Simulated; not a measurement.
Species: the palladium ion Pd2+. Configuration: [Kr] 4d8.

Method: Dirac Kohn-Sham, Wu-Cohen GGA, spin-unpolarised, spherical densities, finite nucleus; open shells fill j = l - 1/2 first; Fermi nuclear charge, rms radius 4.5318 fm; computed with a radial shooting solver on a logarithmic mesh with Libxc functionals.

Energy parts (eV):
total: -137283.437
kinetic: 143388.825
electron-nucleus: -331714.512
Hartree: 54926.604
exchange-correlation: -3884.354

Orbitals (lengths in bohr, moments of r in powers of bohr; <r^-3> diverges for s and p1/2):
orbital,occ.,eigenvalue (eV),<r^-3>,<r^4>,<1/r>
1s1/2,2,-24173.32,-,4.886e-06,48.23
2s1/2,2,-3550.180,-,0.0008742,11.09
2p1/2,2,-3295.657,-,0.0005711,11.07
2p3/2,4,-3136.237,3252,0.0006544,10.43
3s1/2,2,-660.6811,-,0.04171,3.861
3p1/2,2,-560.1410,-,0.04161,3.767
3p3/2,4,-532.3567,575.9,0.04643,3.611
3d3/2,4,-354.0372,87.72,0.04307,3.443
3d5/2,6,-348.4972,82.79,0.04460,3.403
4s1/2,2,-110.3276,-,1.525,1.469
4p1/2,2,-79.1095,-,2.173,1.348
4p3/2,4,-74.5783,93.89,2.451,1.300
4d3/2,4,-27.6094,8.610,9.377,0.9821
4d5/2,4,-27.0811,8.036,9.849,0.9696
5s1/2,0,-20.1529,-,85.55,0.4980
5p1/2,0,-14.2147,-,177.8,0.4121
5p3/2,0,-13.7918,8.819,196.0,0.4005

The highest occupied level is 4d5/2 at -27.081 eV. Summed over all electrons, <r^2> = 30.37 bohr^2, which gives a Langevin (diamagnetic) susceptibility term of -24.1 x 10^-6 cm^3/mol. The electron density at the nucleus is 1.327e+05 e/bohr^3. For comparison, the ionisation energy in NIST's Atomic Spectra Database is 32.930 eV (semi-empirical). In exact Kohn-Sham theory the highest level is minus the ionisation energy, but local and semilocal functionals leave it too shallow, through self-interaction and a potential that decays too fast; potentials with the right tail come closer.

Beside tabulated values, note that spin-unpolarised runs miss the spin-polarisation part of the exchange energy of open shells.

The calculation behind this took 0.13 s of wall time on one thread of Intel Xeon Platinum 8375C. The host was shared, so the time is rough.
